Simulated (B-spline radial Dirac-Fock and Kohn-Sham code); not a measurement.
# Magnetic form factor of the 6d shell of Am

System: neutral americium, configuration 1s2 2s2 2p6 3s2 3p6 3d10 4s2 4p6 4d10 4f14 5s2 5p6 5d10 5f5 6s2 6p6 6d2 7s2 (an excited configuration).

The run's input, task.json:

```json
{"items": [{
  "Z": 95,
  "q": 0,
  "cfg": [[1, 0, 2], [2, 0, 2], [2, 1, 6], [3, 0, 2], [3, 1, 6], [3, 2, 10], [4, 0, 2], [4, 1, 6], [4, 2, 10], [4, 3, 14], [5, 0, 2], [5, 1, 6], [5, 2, 10], [5, 3, 5], [6, 0, 2], [6, 1, 6], [6, 2, 2], [7, 0, 2]],
  "A": 243,
  "rrms": 5.9048,
  "do": ["scatter"],
  "s": [0.0, 0.07, 0.08, 0.1, 0.12, 0.15, 0.17, 0.21, 0.25, 0.3, 0.37, 0.44, 0.53, 0.64, 0.77, 0.93, 1.12, 1.34, 1.62, 1.95, 2.34, 2.82, 3.4],
  "pz": [0, 0.1, 0.15, 0.21, 0.31, 0.45, 0.66, 0.96, 1.4, 2.0, 3.0, 4.3, 6.3, 9.2, 13.0, 20.0, 28.0, 41.0, 60.0, 88.0, 130.0],
  "hv_scatter": [2000, 5000, 8047.8, 10000, 20000, 30000, 50000, 200000]
}]}
```

Run with: `python xray_run.py task.json out`

Method: configuration-average Dirac-Fock orbitals. Computed with a radial B-spline solver. ⟨j_K⟩ is the integral of the 6d radial density with the spherical Bessel function j_K(4πsr), s = sin θ/λ.

| s (Å⁻¹) | ⟨j0⟩ | ⟨j2⟩ | ⟨j4⟩ |
| --- | --- | --- | --- |
| 0 | 1.0000 | 0.0000 | 0.0000 |
| 0.07 | 0.7102 | 0.1066 | 0.0065 |
| 0.08 | 0.6409 | 0.1288 | 0.0102 |
| 0.1 | 0.5019 | 0.1683 | 0.0204 |
| 0.12 | 0.3725 | 0.1974 | 0.0339 |
| 0.15 | 0.2118 | 0.2178 | 0.0569 |
| 0.17 | 0.1305 | 0.2172 | 0.0719 |
| 0.21 | 0.0249 | 0.1916 | 0.0959 |
| 0.25 | -0.0228 | 0.1494 | 0.1082 |
| 0.3 | -0.0350 | 0.0946 | 0.1079 |
| 0.37 | -0.0174 | 0.0366 | 0.0884 |
| 0.44 | 0.0036 | 0.0055 | 0.0610 |
| 0.53 | 0.0166 | -0.0063 | 0.0300 |
| 0.64 | 0.0152 | -0.0020 | 0.0072 |
| 0.77 | 0.0059 | 0.0060 | -0.0016 |
| 0.93 | -0.0013 | 0.0087 | 0.0001 |
| 1.12 | -0.0017 | 0.0051 | 0.0042 |
| 1.34 | 0.0012 | 0.0007 | 0.0051 |

Radial moments of the shell: ⟨r²⟩ = 9.672, ⟨r⁴⟩ = 177.7, ⟨r⁶⟩ = 5778 in powers of bohr.
